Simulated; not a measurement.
A set of 12 reactions (substitution), with CCSD(T)/CBS values in kJ/mol:

| reaction | ΔE |
| --- | --- |
| `FCS` + `OBF` → `FBOCF` + H₂S | 14.9 |
| `C#CC=C` + CH₃OH → `C=COC` + `C#C` | 35.1 |
| `C=CC(C)CC` + `O[CH2][ZnH]` → `CO[CH2][ZnH]` + `C=CCCC` | 35.1 |
| `[SiH3]/C=C\[SiH2]Cl` + NH₃ → `N/C=C/[SiH2]Cl` + SiH₄ | 16.1 |
| `C[SiH2][B]([AlH2])[SiH3]` + `N=CCl` → `C/N=C/Cl` + `[AlH2][B]([SiH3])[SiH3]` | 57.2 |
| `FC(F)C1CO1` + HBr → `BrC1CO1` + `FCF` | 35.7 |
| `C=NCF` + `N[SiH](O)F` → `N[SiH](F)OCF` + `C=N` | 30.4 |
| `Br[SiH2]C1=CN1` + `[SiH3]S` → `[SiH3]SC1=CN1` + `[SiH3]Br` | 58.5 |
| `BC[SiH3]` + `OB[SiH3]` → `[SiH3]BOC[SiH3]` + BH₃ | 136.1 |
| `N=C(N)O[SiH3]` + H–F → `N=C(F)O[SiH3]` + NH₃ | 42.7 |
| `C=CC(Cl)OC` + H–F → `C=CC(F)Cl` + CH₃OH | 32.7 |
| `FC(F)C1CO1` + `BCO` → `BCOC(F)F` + `C1CO1` | 3.7 |

Isolated molecules relaxed with PBE0-D4/def2-TZVP; ΔE leaves out vibrations. CCSD(T)/CBS adds triple-zeta CCSD(T) − MP2 to the extrapolated MP2 energy (def2 sets, frozen cores). This one scheme is used for every species. Double bonds are as drawn, so ΔE can hold a change between cis and trans. DFT in def2-TZVPP. B3LYP here is the variant with VWN-RPA as its local correlation; programs differ in this. For Br outer-core shells are correlated without core-valence functions, which leaves a few kJ/mol of doubt a bond. Scalar relativity is left out up to krypton. Each species was taken in one conformer, which may not be the lowest. Close contacts that the SMILES don't draw, and that count in the energies: O···B 1.68 Å in `BCO`.

Problem. Give the mean, mean absolute and largest difference (level minus CCSD(T)/CBS, kJ/mol) for: r2SCAN-D4, PBE0-D4, ωB97X-V, ωB97M-V, B2PLYP, PBE, r2SCAN, PBE0, B3LYP, MP2/def2-TZVPP, SCS-MP2/def2-TZVPP, HF/def2-QZVPP, HF/CBS(def2), CCSD/CBS(def2). (Best estimate.)

Solution. The calculation gave: 
```
             level   mean  mean absolute  largest
         r2SCAN-D4   -3.7            4.9    -18.5
           PBE0-D4   -2.8            4.1    -16.2
           ωB97X-V   -6.2            6.5    -14.0
           ωB97M-V   -3.7            4.1    -10.0
            B2PLYP   -5.2            5.2    -15.4
               PBE   -4.7            8.3    -23.6
            r2SCAN   -4.1            5.6    -20.0
              PBE0   -4.0            6.3    -21.8
             B3LYP   -7.9            8.3    -22.8
    MP2/def2-TZVPP    1.0            3.3      5.4
SCS-MP2/def2-TZVPP   -2.8            3.0     -5.5
     HF/def2-QZVPP  -12.8           14.9    -41.1
      HF/CBS(def2)  -12.8           14.9    -41.2
    CCSD/CBS(def2)   -0.9            1.9     -5.3
```

The largest T1 diagnostic in the set is 0.015, for `[AlH2][B]([SiH3])[SiH3]` (customary mark 0.02).

CCSD(T)/CBS is a level of theory with its own doubt, and the functionals carry their triple-zeta basis error, so these figures describe this set and don't rank the functionals.

Wall times of runs on species here (2 to 18 atoms): PBE0-D4/def2-TZVPP single point (44 runs), 0.15 to 15 s each on 2 to 4 threads, plus one NVIDIA H100 GPU for 2 of the runs; B97M-V/def2-TZVPP single point (35 runs), 0.45 to 46 s each on 2 to 4 threads; wB97M-V/def2-TZVPP single point (44 runs), 0.55 to 35 s each on 2 to 4 threads, plus one NVIDIA H100 GPU for 2 of the runs; CCSD(T)/def2-QZVPP single point (13 runs), 0.75 to 89 s each on 2 to 4 threads, plus one NVIDIA H100 GPU for one of the runs; MP2/def2-QZVPP single point (28 runs), 5.5 to 57 s each on 2 to 4 threads, plus one NVIDIA H100 GPU for 4 of the runs; PBE0-D4/def2-TZVP vibrational analysis (34 runs), 1.2 s to 5.8 min each on 2 to 4 threads. They ran on various AMD EPYC, Arm Neoverse and Intel Xeon processors (where recorded). Some hosts and some GPUs were shared with other jobs. The program was a development build.
